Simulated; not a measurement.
Trial structure: C2H2F2Si (intended: SMILES FC1=C[Si@@H]1F), every atom displaced at random, sigma 0.45 A; pre-relaxed with PBE0/def2-TZVP. The geometry shown is the pre-relaxed one.

```xyz
7

F      0.0569     1.9746     0.8681
C      0.5025    -0.4821    -0.3213
C      1.2822    -1.2671    -0.7990
Si    -0.6853     0.6415     0.4503
F     -1.7977     1.0262    -0.6066
H      1.9740    -1.9570    -1.2270
H     -1.3326     0.0640     1.6356
```
Charge 0, spin multiplicity 1.

### Question
Where does a relaxation with frozen-core MP2/def2-TZVP, restricted as run take it?

### Answer
After 4 energy evaluations the energy has fallen by 0.34 kcal/mol and it keeps the bonding that the shown geometry already has, which is not the intended one, SMILES C#C[SiH](F)F. The end point (Cs): minimum.

Final geometry:
```xyz
7

F      0.0556     1.9796     0.8735
C      0.4986    -0.4833    -0.3165
C      1.2905    -1.2763    -0.8035
Si    -0.6894     0.6447     0.4531
F     -1.8054     1.0287    -0.6055
H      1.9834    -1.9635    -1.2338
H     -1.3334     0.0702     1.6328
```

The intended structure (SMILES FC1=C[Si@@H]1F) lies 65.1 kcal/mol higher at this level. Bonds are judged by distance (1.2 times the sum of covalent radii, 1.32 for bridging hydrogen, 1.5 where pieces are held stiffly; atoms across a flat four-ring of two O, N, S or halogen bridges, and doubly bridged s-block atoms, are not joined).
